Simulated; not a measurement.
Values are calculated unless marked as measured or tabulated.
Ir, configuration [Xe] 4f14 5d5 6s2 6p2 (not the ground configuration). Code: a radial shooting solver on a logarithmic mesh with Libxc functionals. Model: scalar-relativistic Kohn-Sham, LDA (Slater exchange, Perdew-Wang correlation), spin-unpolarised, spherical densities, finite nucleus; Fermi nuclear charge, rms radius 5.4032 fm.

Unscreened Slater integrals over Kohn-Sham orbitals (eV).

\begin{tabular}{lr}
integral & value \\ \hline
F0(6p,6p) & 6.7671 \\
F2(6p,6p) & 3.5733 \\
F0(6p,6s) & 7.7334 \\
G1(6p,6s) & 4.4883 \\
F0(6p,5d) & 8.4808 \\
F2(6p,5d) & 2.5848 \\
G1(6p,5d) & 1.1886 \\
G3(6p,5d) & 0.93738 \\
F0(6p,5p) & 8.7480 \\
F2(6p,5p) & 1.7853 \\
G0(6p,5p) & 0.29856 \\
G2(6p,5p) & 0.40024 \\
F0(6s,6s) & 9.4215 \\
F0(6s,5d) & 11.115 \\
G2(6s,5d) & 2.6920 \\
F0(6s,5p) & 11.724 \\
G1(6s,5p) & 0.88817 \\
F0(5d,5d) & 15.668 \\
F2(5d,5d) & 8.1045 \\
F4(5d,5d) & 5.3572 \\
F0(5d,5p) & 17.970 \\
F2(5d,5p) & 8.8237 \\
G1(5d,5p) & 10.549 \\
G3(5d,5p) & 6.5260 \\
F0(5p,5p) & 21.845 \\
F2(5p,5p) & 11.780 \\
\end{tabular}

Derived for the open shells (J is the average intra-shell exchange parameter used in DFT+U). 5d: Racah B = F2/49 - 5 F4/441 = 0.1047 eV, C = 35 F4/441 = 0.4252 eV, C/B = 4.06, F4/F2 = 0.661, J = (F2 + F4)/14 = 0.9615 eV. 6p: J = F2/5 = 0.7147 eV.

Time and hardware: the run behind this took 0.23 s of wall time on one thread (processor not recorded).
